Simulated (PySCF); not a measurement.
**Vertical ionisation of several complexes**

Computed with PySCF 2.14.0, PBE0, def2-SVP on the ligands and scalar-relativistic core potentials on the metal (def2; Stuttgart 1997 for actinides; CRENBL for Ra), no spin-orbit coupling, vacuum. One electron is taken off at the relaxed geometry; the lower of the one or two spin states computed is given. Charges are Mulliken's.

The compounds:

| compound | state | point group | M–first ligand (Å) |
| --- | --- | --- | --- |
| [Bi(H2CO)]3+ | singlet | C2v | 2.094 |
| [Tl(H2O)2]3+ | singlet | C2 | 2.085 |
| [Cm(H2O)4]3+ | octet | S4 | 2.335 |
| [La(MeCN)]3+ | singlet | C3v | 2.290 |
| [Bi(NH3)3]3+ | singlet | nearly C3v | 2.365 |
| [Hf(mal)]3+ | singlet | C2v | 1.878 |

Order them by vertical ionisation energy, lowest first.
A. [La(MeCN)]3+
B. [Bi(H2CO)]3+
C. [Hf(mal)]3+
D. [Bi(NH3)3]3+
E. [Cm(H2O)4]3+
F. [Tl(H2O)2]3+

C (25.89 eV), A (25.94 eV), E (26.06 eV), D (26.63 eV), B (28.72 eV), F (31.04 eV).

What are the other results?


```
    compound  ionisation energy (eV)  −ε(HOMO) (eV)  state after  change of charge on M (e)  spin on M after (e)
[Bi(H2CO)]3+                   28.72          26.35      doublet                       0.37                 0.01
[Tl(H2O)2]3+                   31.04          28.68      doublet                       0.25                -0.15
[Cm(H2O)4]3+                   26.06          24.11       septet                       0.19                 7.05
[La(MeCN)]3+                   25.94          23.64      doublet                       0.24                 0.00
[Bi(NH3)3]3+                   26.63          24.54      doublet                       0.28                 0.22
 [Hf(mal)]3+                   25.89          23.71      doublet                       0.27                 0.05
```

One start shape was tried for each compound. Distances are means of the shortest metal–ligand contacts. Open shells may have lower solutions than those found. Not shown here to be minima: [Cm(H2O)4]3+. Ligands: MeCN acetonitrile, mal malondialdehyde enolate.

Cost: 19 timed runs behind this (inputs of 5 to 13 atoms) needed 0.9 s to 7.4 min of wall time each (median 11 s), on 2 to 4 threads of various AMD EPYC, Arm Neoverse and Intel Xeon processors. The hosts were shared with other jobs, which can slow a run.
